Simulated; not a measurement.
Reactions of `COBCCl`.

Isolated molecules relaxed with PBE0-D4/def2-TZVP; ΔE leaves out vibrations. CCSD(T)/CBS is the MP2 limit (def2-TZVPP, def2-QZVPP) plus CCSD(T) − MP2 in def2-TZVPP, frozen cores. This one scheme is used for every species. DFT in def2-TZVPP. Triplets are unrestricted, without spin–orbit coupling. For Br, Ga outer-core shells are correlated without core-valence functions, which leaves a few kJ/mol of doubt a bond. Scalar relativity is left out up to krypton. Each species was taken in one conformer, which may not be the lowest. Close contacts that the SMILES don't draw, and that count in the energies: Cl···B 2.14 Å in `S[SiH2]BCCl`; Al···Cl 2.46 Å in `Cl[CH2][AlH][Cl]`.

| reaction | B2PLYP (kJ/mol) | PBE-D4 (kJ/mol) | CCSD(T)/CBS(def2) (kJ/mol) |
| --- | --- | --- | --- |
| `COBCCl` + `S[SiH2]BCl` → `CS[SiH2]BCl` + `OBCCl` | -43 | -51 | -50 |
| `COBCCl` + HCl → `ClBCCl` + CH₃OH | 58 | 52 | 57 |
| `COBCCl` + `CCC[SiH2]S` → `S[SiH2]BCCl` + `CCCOC` | 224 | 199 | 218 |
| `COBCCl` + `[OH][AlH][Cl]` → `COBO` + `Cl[CH2][AlH][Cl]` | 10 | 0 | 9 |
| `COBCCl` + `FBF` → `BCCl` + `COB(F)F` | 28 | 32 | 28 |
| `COBCCl` + H₂ → `BCCl` + CH₃OH | 136 | 140 | 137 |
| `COBCCl` + `C=N[CH2][GaH][OH]` → `C=NBCCl` + `CO[CH2][GaH][OH]` | 72 | 58 | 75 |
| `COBCCl` + `[SiH3][SiH2]BCl` → `COB[SiH2][SiH3]` + `ClBCCl` | 4 | 2 | 5 |
| `COBCCl` + `Br[SiH2]Br` → `COBBr` + `ClC[SiH2]Br` | 21 | 19 | 20 |
| `COBCCl` → `COBCl` + `[CH2]` (triplet) | 312 | 331 | 323 |

Largest T1 diagnostic: 0.015, for `COB[SiH2][SiH3]`.

Wall times of runs on species here (2 to 15 atoms): PBE-D4/def2-TZVPP single point (27 runs), 0.1 to 3.9 s each on 2 to 4 threads, plus one NVIDIA H100 GPU for one of the runs; PBE0-D4/def2-TZVP vibrational analysis (18 runs), 0.15 s to 3.6 min each on 2 to 4 threads. They ran on various AMD EPYC, Arm Neoverse and Intel Xeon processors (where recorded). Some hosts and some GPUs were shared, so the times are rough. The program was a development build.
